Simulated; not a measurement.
No3+, configuration [Rn] 5f13. All-electron calculation, scalar-relativistic Kohn-Sham, PBE, spin-polarised, spherical densities, finite nucleus; open shells are filled with parallel spins first (spin-orbit coupling, left out, can overturn this in heavy ions); Fermi nuclear charge, rms radius 5.9 fm (estimated from 0.836 A^(1/3) + 0.57 fm). Program: a radial shooting solver on a logarithmic mesh with Libxc functionals.

Unscreened Slater integrals over Kohn-Sham orbitals (cm^-1). They are taken over the spin-up orbitals. Empty in this configuration: 7s.

| integral | value |
|---|---|
| F0(5f,5f) | 199030 |
| F2(5f,5f) | 98704 |
| F4(5f,5f) | 64523 |
| F6(5f,5f) | 47422 |
| F0(5f,6p) | 150920 |
| F2(5f,6p) | 64200 |
| G2(5f,6p) | 39334 |
| G4(5f,6p) | 29373 |
| F0(5f,6s) | 177340 |
| G3(5f,6s) | 53092 |
| F0(5f,7s) | 87140 |
| G3(5f,7s) | 5173.5 |
| F0(6p,6p) | 131430 |
| F2(6p,6p) | 71976 |
| F0(6p,6s) | 144750 |
| G1(6p,6s) | 87506 |
| F0(6p,7s) | 83128 |
| G1(6p,7s) | 10202 |
| F0(6s,6s) | 165490 |
| F0(6s,7s) | 85647 |
| G0(6s,7s) | 3946.5 |
| F0(7s,7s) | 69325 |

Derived for the open shells (J is the average intra-shell exchange parameter used in DFT+U). 5f: F4/F2 = 0.654, F6/F2 = 0.480, J = (286 F2 + 195 F4 + 250 F6)/6435 = 8184 cm^-1.

The calculation behind this took 0.38 s on one thread (processor not recorded).
